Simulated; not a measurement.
Reaction (redistribution): `CC[Si]O` + `[NH2][Ge][Cl]` → `O[Si]Cl` + `C[CH2][Ge][NH2]`

Gas-phase electronic energies from the program, PBE0-D4/def2-TZVP geometries. CBS: MP2 limit from def2 TZ/QZ plus the TZ coupled-cluster correction, frozen cores. This one scheme is used for every species. DFT in def2-TZVPP. HSE06 is defined as in plane-wave codes. For Ge outer-core shells are correlated without core-valence functions, which leaves a few kJ/mol of doubt a bond. Scalar relativity is left out up to krypton. Each species was taken in one conformer, which may not be the lowest.

```csv
species,HSE06 energy (Eh)
`CC[Si]O`,-444.30041
`[NH2][Ge][Cl]`,-2592.77687
`O[Si]Cl`,-825.27535
`C[CH2][Ge][NH2]`,-2211.80425
```

Question: Work out ΔE.

Answer: ΔE = (-825.27535) + (-2211.80425) − (-444.30041) − (-2592.77687) = -0.00232 Eh = -0.06 eV. CCSD(T)/CBS gives -0.13 eV.

Largest T1 diagnostic among the species: 0.014.

At CCSD(T), def2-SVP lies +0.06 eV from the extrapolated value and def2-TZVPP −0.01 eV. Leaving LDA and LC-ωPBE aside and taking each functional with its dispersion term where it has one, the values, not all of them listed here, spread over 0.06 eV, from PBE-QIDH to B97M-V. In def2-TZVPP, CCSD(T) changes the Hartree–Fock value by −0.08 eV (the triples alone add −0.01 eV) and MP2 changes it by −0.11 eV.

Wall times of runs on species here (4 to 11 atoms): PBE0-D4/def2-TZVPP single point (4 runs), 1 to 1.7 s each; PBE0-D4/def2-TZVP vibrational analysis (4 runs), 24 to 84 s each. They ran on 2 to 4 threads of various AMD EPYC, Arm Neoverse and Intel Xeon processors (where recorded). Some hosts were shared with other jobs. The program was a development build.
